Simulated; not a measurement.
Geometry (Å), basis aug-cc-pVDZ:
```xyz
15

C     -2.63274    -0.29139    -0.22178
C     -1.15382    -0.42222    -0.58585
C     -0.32049     0.82130    -0.22805
C      1.14692     0.68901    -0.51043
C      1.96995    -0.05611     0.30529
O      1.66995    -0.69651     1.35820
H     -2.75175    -0.11854     0.85211
H     -3.20515    -1.18890    -0.47895
H     -3.09433     0.55660    -0.74030
H     -0.70970    -1.27047    -0.06004
H     -1.04970    -0.62414    -1.65806
H     -0.47127     1.00443     0.84612
H     -0.74492     1.68816    -0.75629
H      1.56675     1.15766    -1.39522
H      3.04154    -0.07624    -0.03005
```

Output of a run of the program:

```
Functional definition: HF
integrals: 1.31 GiB planned
2166 factors; integrals over basis functions are off by at most 8.7e-4 eV
1.02 GiB of device memory are held for the factors and their scratch space
mean field: 1.30 GiB planned
mean field evaluation 1: about -7327.8274 eV, gradient 3.8e1 eV
mean field evaluation 2: about -7327.8450 eV, gradient 3.8e1 eV
mean field evaluation 4: about -7331.9265 eV, gradient 6.3e0 eV
mean field evaluation 8: about -7332.0304 eV, gradient 3.7e-1 eV
mean field evaluation 16: about -7331.9052 eV, gradient 6.3e0 eV
mean field -7332.03140556 eV, -269.4471843250 hartree, gradient 3.6e-6 eV, S^2 0.000000; 0 other end points of the search recorded, 0 dependent functions left out
6 core orbitals not correlated
reference -7332.03140556 eV, -269.4471843250 hartree; 18, 18 occupied and 195, 195 virtual orbitals, 2166 factors
densities: 10.77 GiB planned
second order -25.77585601 eV of doubles, -0.00000000 eV of singles
coupled cluster: 8.18 GiB planned
cycle   1  -26.35318088 eV  change   -5.8e-1 eV  update   1.4e-1
cycle   2  -27.01848390 eV  change   -6.7e-1 eV  update   4.5e-2
cycle   3  -27.23257353 eV  change   -2.1e-1 eV  update   2.7e-2
cycle   4  -27.24425577 eV  change   -1.2e-2 eV  update   7.9e-3
cycle   5  -27.23798334 eV  change    6.3e-3 eV  update   4.9e-3
cycle   6  -27.23746671 eV  change    5.2e-4 eV  update   2.0e-3
cycle   7  -27.23775171 eV  change   -2.8e-4 eV  update   1.1e-3
cycle   8  -27.23751658 eV  change    2.4e-4 eV  update   5.9e-4
cycle   9  -27.23731937 eV  change    2.0e-4 eV  update   2.8e-4
cycle  10  -27.23753511 eV  change   -2.2e-4 eV  update   1.5e-4
cycle  11  -27.23749835 eV  change    3.7e-5 eV  update   7.4e-5
cycle  12  -27.23745187 eV  change    4.6e-5 eV  update   3.2e-5
cycle  13  -27.23744026 eV  change    1.2e-5 eV  update   1.6e-5
cycle  14  -27.23743258 eV  change    7.7e-6 eV  update   8.5e-6
cycle  15  -27.23742826 eV  change    4.3e-6 eV  update   4.1e-6
perturbative correction -1.05622020 eV, -0.0388153766 hartree
the calculation of the forces begins
1.02 GiB of device memory are held for the factors and their scratch space
Total energy: -7360.32505403 eV, -270.4869567279 hartree
Atom 0 at    -2.632743    -0.291391    -0.221777 Å, force     0.086424     0.029955    -0.011090 eV/Å
Atom 1 at    -1.153823    -0.422221    -0.585854 Å, force     0.032859     0.080854     0.013978 eV/Å
Atom 2 at    -0.320486     0.821297    -0.228048 Å, force    -0.218761    -0.067973     0.042363 eV/Å
Atom 3 at     1.146923     0.689014    -0.510430 Å, force    -0.418718     0.333994    -0.429688 eV/Å
Atom 4 at     1.969952    -0.056110     0.305286 Å, force     0.809662     0.045389    -0.367988 eV/Å
Atom 5 at     1.669950    -0.696511     1.358202 Å, force    -0.378083    -0.676962     1.154202 eV/Å
Atom 6 at    -2.751748    -0.118543     0.852112 Å, force    -0.041886     0.067775     0.477451 eV/Å
Atom 7 at    -3.205154    -1.188896    -0.478952 Å, force    -0.232096    -0.388931    -0.116228 eV/Å
Atom 8 at    -3.094331     0.556601    -0.740303 Å, force    -0.192277     0.365742    -0.236104 eV/Å
Atom 9 at    -0.709701    -1.270467    -0.060036 Å, force     0.203733    -0.392885     0.240876 eV/Å
Atom 10 at    -1.049695    -0.624140    -1.658060 Å, force     0.041580    -0.071909    -0.475157 eV/Å
Atom 11 at    -0.471266     1.004429     0.846117 Å, force    -0.053727     0.081901     0.458529 eV/Å
Atom 12 at    -0.744924     1.688156    -0.756285 Å, force    -0.167435     0.368722    -0.238632 eV/Å
Atom 13 at     1.566746     1.157657    -1.395219 Å, force     0.234536     0.224501    -0.414596 eV/Å
Atom 14 at     3.041536    -0.076241    -0.030054 Å, force     0.294187    -0.000172    -0.097917 eV/Å
Dipole moment:    -1.171331     0.158812    -0.562246 e Å
```

Question: Write an input that produces this run.

Answer: This is not unique; one that fits is 
Input:
```yaml
crystal:
  periodic: [false, false, false]
  atoms:
    - {symbol: C, position_ang: [-2.63274307, -0.29139094, -0.22177699]}
    - {symbol: C, position_ang: [-1.15382349, -0.42222108, -0.58585437]}
    - {symbol: C, position_ang: [-0.32048590, 0.82129737, -0.22804780]}
    - {symbol: C, position_ang: [1.14692349, 0.68901353, -0.51042971]}
    - {symbol: C, position_ang: [1.96995171, -0.05611019, 0.30528580]}
    - {symbol: O, position_ang: [1.66994984, -0.69651074, 1.35820230]}
    - {symbol: H, position_ang: [-2.75174753, -0.11854350, 0.85211213]}
    - {symbol: H, position_ang: [-3.20515367, -1.18889632, -0.47895226]}
    - {symbol: H, position_ang: [-3.09433055, 0.55660060, -0.74030290]}
    - {symbol: H, position_ang: [-0.70970128, -1.27046692, -0.06003602]}
    - {symbol: H, position_ang: [-1.04969547, -0.62413953, -1.65806017]}
    - {symbol: H, position_ang: [-0.47126566, 1.00442873, 0.84611696]}
    - {symbol: H, position_ang: [-0.74492372, 1.68815579, -0.75628548]}
    - {symbol: H, position_ang: [1.56674638, 1.15765651, -1.39521880]}
    - {symbol: H, position_ang: [3.04153646, -0.07624140, -0.03005359]}
basis:
  gaussian:
    orbitals: aug-cc-pVDZ
total_charge: -1
magnetization: {spin_polarized: false}
correlation: {method: ccsd_t, electrons: outside_noble_gas}
output: {forces: true}
```
